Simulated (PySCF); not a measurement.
Isomers of C6H7ClO.

All values: B3LYP/def2-SVPD (PySCF) at GFN2-xTB geometries, gas phase, one conformer each. Core orbitals are frozen in the response; Δα² is half the sum of the squared differences of the principal polarisabilities.

Question: Rank by dipole moment, lowest first.
A. `[O:1]=[C:2]([Cl:3])[C:4]1=[CH:5][CH2:6][CH2:7][CH2:8]1` with O1–C2–C4–C5 -178°, C4–C5–C6–C7 13°, C5–C6–C7–C8 -20°, C6–C7–C8–C4 20°, C2–C4–C8–C7 168°
B. `[CH2:1]=[CH:2][C@@H:3]1[CH2:4][C@@H:5]1[C:6](=[O:7])[Cl:8]` with C1–C2–C3–C4 -150°, C4–C5–C6–O7 -23°
C. `[CH2:1]=[CH:2]/[C:3](=[CH:4]/[CH3:5])[C:6](=[O:7])[Cl:8]` with C1–C2–C3–C4 -165°, C2–C3–C6–O7 -124°
D. `[O:1]=[CH:2][C@:3]12[CH2:4][C@:5]([Cl:6])([CH2:7]1)[CH2:8]2` with O1–C2–C3–C4 124°

Answer: D (1.84 D), C (3.10 D), B (3.36 D), A (4.30 D).

Question: Rank by mean static polarisability, lowest first.
A. `[O:1]=[C:2]([Cl:3])[C:4]1=[CH:5][CH2:6][CH2:7][CH2:8]1` with O1–C2–C4–C5 -178°, C4–C5–C6–C7 13°, C5–C6–C7–C8 -20°, C6–C7–C8–C4 20°, C2–C4–C8–C7 168°
B. `[CH2:1]=[CH:2]/[C:3](=[CH:4]/[CH3:5])[C:6](=[O:7])[Cl:8]` with C1–C2–C3–C4 -165°, C2–C3–C6–O7 -124°
C. `[CH2:1]=[CH:2][C@@H:3]1[CH2:4][C@@H:5]1[C:6](=[O:7])[Cl:8]` with C1–C2–C3–C4 -150°, C4–C5–C6–O7 -23°
D. `[O:1]=[CH:2][C@:3]12[CH2:4][C@:5]([Cl:6])([CH2:7]1)[CH2:8]2` with O1–C2–C3–C4 124°

Answer: D (12.53 Å³), A (12.99 Å³), C (13.38 Å³), B (13.96 Å³).

All values together:

| SMILES | μ (D) | HOMO (eV) | LUMO (eV) | α (Å³) | Δα (Å³) |
| --- | --- | --- | --- | --- | --- |
| C=C/C(=C/C)C(=O)Cl | 3.10 | -6.96 | -1.95 | 13.96 | 7.19 |
| O=C(Cl)C1=CCCC1 | 4.30 | -7.67 | -2.31 | 12.99 | 6.32 |
| C=C[C@@H]1C[C@@H]1C(=O)Cl | 3.36 | -7.31 | -1.52 | 13.38 | 5.05 |
| O=C[C@]12C[C@](Cl)(C1)C2 | 1.84 | -7.55 | -1.56 | 12.53 | 4.87 |

Conformers: `[CH2:1]=[CH:2]/[C:3](=[CH:4]/[CH3:5])[C:6](=[O:7])[Cl:8]` with C1–C2–C3–C4 -165°, C2–C3–C6–O7 -124°; `[O:1]=[C:2]([Cl:3])[C:4]1=[CH:5][CH2:6][CH2:7][CH2:8]1` with O1–C2–C4–C5 -178°, C4–C5–C6–C7 13°, C5–C6–C7–C8 -20°, C6–C7–C8–C4 20°, C2–C4–C8–C7 168°; `[CH2:1]=[CH:2][C@@H:3]1[CH2:4][C@@H:5]1[C:6](=[O:7])[Cl:8]` with C1–C2–C3–C4 -150°, C4–C5–C6–O7 -23°; `[O:1]=[CH:2][C@:3]12[CH2:4][C@:5]([Cl:6])([CH2:7]1)[CH2:8]2` with O1–C2–C3–C4 124°.

Run times: 4 timed runs behind this (TDDFT B3LYP/def2-SVPD; inputs of 15 atoms) took 43 s to 1.8 min of wall time each, on one thread of Arm Neoverse N1 or Arm Neoverse V2 (where recorded). Some hosts were shared with other jobs.
